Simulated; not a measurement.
The numbers below are computed, except where a source is named.
The vanadium ion V3+, configuration [Ne] 3s1.75 3p6 3d2.25 (fractional occupations, a model configuration).

Code: a radial shooting solver on a logarithmic mesh with Libxc functionals. Model: Dirac Kohn-Sham, PBE, spin-unpolarised, spherical densities, finite nucleus; open shells fill j = l - 1/2 first; Fermi nuclear charge, rms radius 3.6002 fm.

Energy parts (hartree):
total: -946.53291
kinetic: 956.76404
electron-nucleus: -2229.23562
Hartree: 370.15287
exchange-correlation: -44.21420

Orbitals (lengths in bohr, moments of r in powers of bohr):
orbital  occ.  eigenvalue (hartree)     <r^2>
1s1/2       2             -198.4314  0.005936
2s1/2       2             -23.45122    0.1122
2p1/2       2             -19.97068   0.09134
2p3/2       4             -19.70969   0.09308
3s1/2    1.75              -3.82769     1.008
3p1/2       2              -2.87484     1.142
3p3/2       4              -2.84293     1.159
3d3/2    2.25              -1.37140     1.710
3d5/2       0              -1.36827     1.718

The highest occupied level is 3d3/2 at -37.318 eV. The density falls to 0.001 e/bohr^3 at r = 2.82 bohr. The electron density at the nucleus is 9871 e/bohr^3.

Run on one thread of a shared host, so times are rough (Intel(R) Xeon(R) Platinum 8488C): 0.07 s of CPU time, 0.08 s wall, 15 iterations on 2189 mesh points.
